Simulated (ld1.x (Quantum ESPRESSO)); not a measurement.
**LDA (PZ) RRKJ dataset for Zn, scalar-relativistic all-electron reference.**

Input for ld1.x (Quantum ESPRESSO) 7.5:

```
&input
   title='Zn', zed=30., rel=1, dft='PZ', iswitch=3,
   config='[Ar] 3d10 4s1.5 4p0',
   nld=3, rlderiv=1.10, eminld=-12.0, emaxld=5.0, deld=0.04
 /
 &inputp
   pseudotype=2, tm=.false., rho0=0.005, lloc=-2, rcloc=0.65,
   nlcc=.true., rcore=0.65,
   file_pseudopw='Zn.UPF', file_wfcaegen='ae.wfc', file_wfcncgen='nc.wfc', file_beta='beta', file_chi='chi'
 /
3
3S  1  0   2.00   0.00  0.80  0.80  0.0
3P  2  1   6.00   0.00  1.00  1.00  0.0
3D  3  2  10.00   0.00  0.70  0.70  0.0
 &test
   configts(1)='3s2 3p6 3d10 4s1.5 4p0'
 /
```

Command:

```bash
ld1.x < Zn.in > Zn.out
```

Output (shortened: banner, matrices, multipoles, cross overlaps and the repeated all-electron block are left out):

```
Program LD1 v.7.5
     --------------------------- All-electron run ----------------------------

     Zn
     scalar relativistic calculation

     atomic number is 30.00
     dft =PZ   lsd =0 sic =0 latt =0  beta=0.20 tr2=1.0E-14
     Exchange-correlation= PZ
                           (   1   1   0   0   0   0   0)
     mesh =1201 r(mesh) =  99.36527 a.u. xmin = -7.00 dx = 0.01250
     1 Ry =  13.60569312 eV, c = 137.03599908

     n l     nl                  e(Ry)          e(Ha)          e(eV)
     1 0     1S 1( 2.00)      -699.1117      -349.5559     -9511.8999
     2 0     2S 1( 2.00)       -85.3149       -42.6574     -1160.7683
     2 1     2P 1( 6.00)       -74.0908       -37.0454     -1008.0572
     3 0     3S 1( 2.00)        -9.7963        -4.8982      -133.2855
     3 1     3P 1( 6.00)        -6.4625        -3.2313       -87.9272
     3 2     3D 1(10.00)        -1.1070        -0.5535       -15.0621
     4 0     4S 1( 1.50)        -0.7456        -0.3728       -10.1438
     4 1     4P 1( 0.00)        -0.3252        -0.1626        -4.4241

     final scf error:  7.5E-15 reached in  25 iterations

     Etot =   -3586.332407 Ry,   -1793.166204 Ha,  -48794.538173 eV

     Ekin =    3642.002433 Ry,    1821.001216 Ha,   49551.967453 eV
     Encl =   -8637.939545 Ry,   -4318.969773 Ha, -117525.154670 eV
     Eh   =    1546.912526 Ry,     773.456263 Ha,   21046.817119 eV
     Exc  =    -137.307821 Ry,     -68.653910 Ha,   -1868.168076 eV

     normalization and overlap integrals

     s(1S/1S) =  1.000000  <r> =   0.0504  <r2> =    0.0034  r(max) =   0.0329
     s(2S/2S) =  1.000000  <r> =   0.2266  <r2> =    0.0606  r(max) =   0.1894
     s(2P/2P) =  1.000000  <r> =   0.1985  <r2> =    0.0483  r(max) =   0.1513
     s(3S/3S) =  1.000000  <r> =   0.6825  <r2> =    0.5387  r(max) =   0.5908
     s(3P/3P) =  1.000000  <r> =   0.7143  <r2> =    0.6036  r(max) =   0.5908
     s(3D/3D) =  1.000000  <r> =   0.9051  <r2> =    1.1066  r(max) =   0.5620
     s(4S/4S) =  1.000000  <r> =   2.4910  <r2> =    7.1958  r(max) =   2.0366
     s(4P/4P) =  1.000000  <r> =   3.4355  <r2> =   13.9352  r(max) =   2.7150

     ------------------------ End of All-electron run ------------------------

     --------------------- Generating NC pseudopotential ---------------------

      Generating local potential from pseudized AE potential:
      Matching radius rcloc =   0.6500
      Enforcing V''(0)=0 (lloc=-2)

      Local pseudo, rcloc= 0.653 Estimated cut-off energy=    72.52 Ry

      Computing core charge for nlcc:

       r > 0.65 : true rho core
       r < 0.65 : rho core = a sin(br)/r    a=   0.86  b=   4.33

      Integrated core pseudo-charge :   1.61

      Wfc   3S  rcut= 0.798  Estimated cut-off energy=       77.54 Ry
      Using 4 Bessel functions for this wfc, rho(0) = 0.005
      This function has    0 nodes for 0 < r <    0.798

      Wfc   3P  rcut= 0.999  Estimated cut-off energy=      181.22 Ry
      This function has    0 nodes for 0 < r <    0.999

      Wfc   3D  rcut= 0.704  Estimated cut-off energy=      466.42 Ry
      This function has    0 nodes for 0 < r <    0.704

     ------------------- End of pseudopotential generation -------------------

     Computing logarithmic derivative in   1.09699
     Computing logarithmic derivative in   1.09699
     Computing the partial wave expansion
     R is outside the sphere for l=    0 j= 0.00
     R is outside the sphere for l=    1 j= 0.00
     R is outside the sphere for l=    2 j= 0.00

     ---------------------- Testing the pseudopotential ----------------------

     Zn
     scalar relativistic calculation

     atomic number is 30.00   valence charge is 20.00
     dft =PZ   lsd =0 sic =0 latt =0  beta=0.20 tr2=1.0E-14
     mesh =1201 r(mesh) =  99.36527 xmin = -7.00 dx = 0.01250

     n l     nl             e AE (Ry)        e PS (Ry)    De AE-PS (Ry)
     1 0     3S   1( 2.00)       -9.79630       -9.79636        0.00006
     2 1     3P   1( 6.00)       -6.46253       -6.46254        0.00001
     3 2     3D   1(10.00)       -1.10705       -1.10702       -0.00003
     2 0     4S   1( 1.50)       -0.74555       -0.74971        0.00416
     3 1     4P   1( 0.00)       -0.32517       -0.32596        0.00079

     eps = 7.4E-15  iter = 13

     Etot =   -3586.332407 Ry,   -1793.166204 Ha,  -48794.538173 eV
     Etotps =  -452.837426 Ry,    -226.418713 Ha,   -6161.167057 eV

     Ekin =     286.784402 Ry,     143.392201 Ha,    3901.900569 eV
     Encl =   -1057.510494 Ry,    -528.755247 Ha,  -14388.163255 eV
     Ehrt =     394.036028 Ry,     197.018014 Ha,    5361.133282 eV
     Ecxc =     -42.138635 Ry,     -21.069318 Ha,    -573.325341 eV
     (Ecc =      -0.644340 Ry,      -0.322170 Ha,      -8.766698 eV)
     Epseu=     -34.008728 Ry,     -17.004364 Ha,    -462.712311 eV

     ---------------------- End of pseudopotential test ----------------------
```

ld1.x takes every shell without a wave as core, so the model core holds the 4s electrons as well and exchange and correlation see them twice. This cancels in the reference configuration, but the file is broken for other ones, and its errors say nothing about a proper core correction.

Generation and configuration tests took about 2.4 s on one core of a shared server CPU.

Transferability test of the new file with ld1.x, input:

```
&input
   title='Zn', zed=30., rel=1, dft='PZ', iswitch=2,
   config='[Ar] 3d10 4s1.5 4p0'
 /
 &test
   file_pseudo='Zn.UPF', nconf=10,
   configts(1)='3s2 3p6 3d10 4s1.5 4p0',
   configts(2)='3s2 3p6 3d10 4s2 4p0',
   configts(3)='3s2 3p6 3d10 4s1 4p0',
   configts(4)='3s2 3p6 3d10 4s0 4p0',
   configts(5)='3s2 3p6 3d10 4s1 4p1',
   configts(6)='3s2 3p6 3d9 4s2 4p1',
   configts(7)='3s2 3p6 3d10 4s0 4p2',
   configts(8)='3s2 3p6 3d9 4s2 4p0',
   configts(9)='3s2 3p6 3d10 4s1.5 4p0', lsdts(9)=1,
   configts(10)='3s2 3p6 3d10 4s1 4p0', lsdts(10)=1
 /
```

```bash
ld1.x < Zn.test.in > Zn.test.out
```

Pseudopotential blocks of its output, shortened (energy terms left out):

```
     ---------------------- Testing the pseudopotential ----------------------

     n l     nl             e AE (Ry)        e PS (Ry)    De AE-PS (Ry)
     1 0     3S   1( 2.00)       -9.79630       -9.79636        0.00006
     2 1     3P   1( 6.00)       -6.46253       -6.46254        0.00001
     3 2     3D   1(10.00)       -1.10705       -1.10702       -0.00003
     2 0     4S   1( 1.50)       -0.74555       -0.74971        0.00416
     3 1     4P   1( 0.00)       -0.32517       -0.32596        0.00079

     eps = 4.7E-15  iter = 16

     Etot =   -3586.332408 Ry,   -1793.166204 Ha,  -48794.538186 eV
     Etotps =  -452.837426 Ry,    -226.418713 Ha,   -6161.167051 eV

     ---------------------- End of pseudopotential test ----------------------

          ---------------------- Testing the pseudopotential ----------------------

     n l     nl             e AE (Ry)        e PS (Ry)    De AE-PS (Ry)
     1 0     3S   1( 2.00)       -9.45374       -9.44722       -0.00653  !
     2 1     3P   1( 6.00)       -6.11955       -6.11310       -0.00645  !
     3 2     3D   1(10.00)       -0.76600       -0.75932       -0.00668  !
     2 0     4S   1( 2.00)       -0.45758       -0.45204       -0.00553  !
     3 1     4P   1( 0.00)       -0.09070       -0.08180       -0.00890  !

     eps = 3.9E-15  iter = 22

     Etot =   -3586.632149 Ry,   -1793.316075 Ha,  -48798.616369 eV
     Etotps =  -453.136761 Ry,    -226.568381 Ha,   -6165.239718 eV
     dEtot_ae =      -0.299741 Ry
     dEtot_ps =      -0.299335 Ry,   Delta E=      -0.000405 Ry

     ---------------------- End of pseudopotential test ----------------------

          ---------------------- Testing the pseudopotential ----------------------

     n l     nl             e AE (Ry)        e PS (Ry)    De AE-PS (Ry)
     1 0     3S   1( 2.00)      -10.17047      -10.17784        0.00737  !
     2 1     3P   1( 6.00)       -6.83712       -6.84428        0.00716  !
     3 2     3D   1(10.00)       -1.47867       -1.48611        0.00744  !
     2 0     4S   1( 1.00)       -1.05453       -1.07115        0.01662  !
     3 1     4P   1( 0.00)       -0.58792       -0.60287        0.01495  !

     eps = 6.5E-15  iter = 21

     Etot =   -3585.883189 Ry,   -1792.941594 Ha,  -48788.426244 eV
     Etotps =  -452.383101 Ry,    -226.191550 Ha,   -6154.985640 eV
     dEtot_ae =       0.449219 Ry
     dEtot_ps =       0.454325 Ry,   Delta E=      -0.005106 Ry

     ---------------------- End of pseudopotential test ----------------------

          ---------------------- Testing the pseudopotential ----------------------

     n l     nl             e AE (Ry)        e PS (Ry)    De AE-PS (Ry)
     1 0     3S   1( 2.00)      -10.99538      -11.02033        0.02495  !
     2 1     3P   1( 6.00)       -7.66275       -7.68702        0.02427  !
     3 2     3D   1(10.00)       -2.29479       -2.32070        0.02591  !
     2 0     4S   1( 0.00)       -1.70832       -1.76868        0.06035  !
     3 1     4P   1( 0.00)       -1.15374       -1.22373        0.06999  !

     eps = 8.4E-15  iter = 16

     Etot =   -3584.503714 Ry,   -1792.251857 Ha,  -48769.657528 eV
     Etotps =  -450.968510 Ry,    -225.484255 Ha,   -6135.739152 eV
     dEtot_ae =       1.828695 Ry
     dEtot_ps =       1.868916 Ry,   Delta E=      -0.040222 Ry

     ---------------------- End of pseudopotential test ----------------------

          ---------------------- Testing the pseudopotential ----------------------

     n l     nl             e AE (Ry)        e PS (Ry)    De AE-PS (Ry)
     1 0     3S   1( 2.00)       -9.61648       -9.61076       -0.00573  !
     2 1     3P   1( 6.00)       -6.28262       -6.27685       -0.00577  !
     3 2     3D   1(10.00)       -0.92554       -0.91993       -0.00561  !
     2 0     4S   1( 1.00)       -0.56192       -0.55840       -0.00352
     3 1     4P   1( 1.00)       -0.16595       -0.15528       -0.01066  !

     eps = 3.7E-15  iter = 22

     Etot =   -3586.251149 Ry,   -1793.125574 Ha,  -48793.432591 eV
     Etotps =  -452.750147 Ry,    -226.375073 Ha,   -6159.979561 eV
     dEtot_ae =       0.081260 Ry
     dEtot_ps =       0.087279 Ry,   Delta E=      -0.006019 Ry

     ---------------------- End of pseudopotential test ----------------------

          ---------------------- Testing the pseudopotential ----------------------

     n l     nl             e AE (Ry)        e PS (Ry)    De AE-PS (Ry)
     1 0     3S   1( 2.00)      -10.11060      -10.10189       -0.00872  !
     2 1     3P   1( 6.00)       -6.76412       -6.75607       -0.00804  !
     3 2     3D   1( 9.00)       -1.35532       -1.34532       -0.01001  !
     2 0     4S   1( 2.00)       -0.65219       -0.64436       -0.00782  !
     3 1     4P   1( 1.00)       -0.20196       -0.18778       -0.01418  !

     eps = 6.3E-15  iter = 17

     Etot =   -3585.724055 Ry,   -1792.862027 Ha,  -48786.261111 eV
     Etotps =  -452.224967 Ry,    -226.112484 Ha,   -6152.834127 eV
     dEtot_ae =       0.608354 Ry
     dEtot_ps =       0.612459 Ry,   Delta E=      -0.004105 Ry

     ---------------------- End of pseudopotential test ----------------------

          ---------------------- Testing the pseudopotential ----------------------

     n l     nl             e AE (Ry)        e PS (Ry)    De AE-PS (Ry)
     1 0     3S   1( 2.00)       -9.75237       -9.74573       -0.00664  !
     2 1     3P   1( 6.00)       -6.41868       -6.41190       -0.00677  !
     3 2     3D   1(10.00)       -1.05773       -1.05148       -0.00625  !
     2 0     4S   1( 0.00)       -0.64255       -0.63959       -0.00296
     3 1     4P   1( 2.00)       -0.22041       -0.20841       -0.01199  !

     eps = 9.6E-16  iter = 15

     Etot =   -3585.841724 Ry,   -1792.920862 Ha,  -48787.862086 eV
     Etotps =  -452.332530 Ry,    -226.166265 Ha,   -6154.297599 eV
     dEtot_ae =       0.490684 Ry
     dEtot_ps =       0.504895 Ry,   Delta E=      -0.014211 Ry

     ---------------------- End of pseudopotential test ----------------------

          ---------------------- Testing the pseudopotential ----------------------

     n l     nl             e AE (Ry)        e PS (Ry)    De AE-PS (Ry)
     1 0     3S   1( 2.00)      -10.71451      -10.71496        0.00045
     2 1     3P   1( 6.00)       -7.36821       -7.36922        0.00102
     3 2     3D   1( 9.00)       -1.95762       -1.95683       -0.00079
     2 0     4S   1( 2.00)       -1.19109       -1.19768        0.00660  !
     3 1     4P   1( 0.00)       -0.67669       -0.68026        0.00357

     eps = 5.2E-15  iter = 18

     Etot =   -3585.294081 Ry,   -1792.647041 Ha,  -48780.411025 eV
     Etotps =  -451.801961 Ry,    -225.900981 Ha,   -6147.078839 eV
     dEtot_ae =       1.038327 Ry
     dEtot_ps =       1.035464 Ry,   Delta E=       0.002863 Ry

     ---------------------- End of pseudopotential test ----------------------

          ---------------------- Testing the pseudopotential ----------------------

     n l     nl             e AE (Ry)        e PS (Ry)    De AE-PS (Ry)
     1 0     3S   1( 1.00)       -9.79594       -9.79642        0.00048
     2 1     3P   1( 3.00)       -6.46247       -6.46288        0.00041
     3 2     3D   1( 5.00)       -1.10927       -1.10933        0.00006
     2 0     4S   1( 1.00)       -0.75951       -0.76085        0.00134
     3 1     4P   1( 0.00)       -0.33613       -0.33446       -0.00167
     1 0     3S   2( 1.00)       -9.79493       -9.79503        0.00009
     2 1     3P   2( 3.00)       -6.46086       -6.46093        0.00007
     3 2     3D   2( 5.00)       -1.10307       -1.10343        0.00036
     2 0     4S   2( 0.50)       -0.72924       -0.73719        0.00795  !
     3 1     4P   2( 0.00)       -0.31226       -0.31642        0.00416

     eps = 4.8E-15  iter = 16

     Etot =   -3586.336179 Ry,   -1793.168089 Ha,  -48794.589484 eV
     Etotps =  -452.840381 Ry,    -226.420191 Ha,   -6161.207258 eV
     dEtot_ae =      -0.003770 Ry
     dEtot_ps =      -0.002955 Ry,   Delta E=      -0.000815 Ry

     ---------------------- End of pseudopotential test ----------------------

          ---------------------- Testing the pseudopotential ----------------------

     n l     nl             e AE (Ry)        e PS (Ry)    De AE-PS (Ry)
     1 0     3S   1( 1.00)      -10.16753      -10.17681        0.00929  !
     2 1     3P   1( 3.00)       -6.83491       -6.84389        0.00898  !
     3 2     3D   1( 5.00)       -1.48160       -1.49000        0.00840  !
     2 0     4S   1( 1.00)       -1.08507       -1.09484        0.00977  !
     3 1     4P   1( 0.00)       -0.61408       -0.62237        0.00829  !
     1 0     3S   2( 1.00)      -10.16534      -10.17361        0.00827  !
     2 1     3P   2( 3.00)       -6.83131       -6.83942        0.00811  !
     3 2     3D   2( 5.00)       -1.46749       -1.47689        0.00940  !
     2 0     4S   2( 0.00)       -1.00933       -1.04105        0.03172  !
     3 1     4P   2( 0.00)       -0.54694       -0.57813        0.03119  !

     eps = 4.9E-15  iter = 20

     Etot =   -3585.901422 Ry,   -1792.950711 Ha,  -48788.674322 eV
     Etotps =  -452.396464 Ry,    -226.198232 Ha,   -6155.167464 eV
     dEtot_ae =       0.430986 Ry
     dEtot_ps =       0.440962 Ry,   Delta E=      -0.009976 Ry

     ---------------------- End of pseudopotential test ----------------------
```
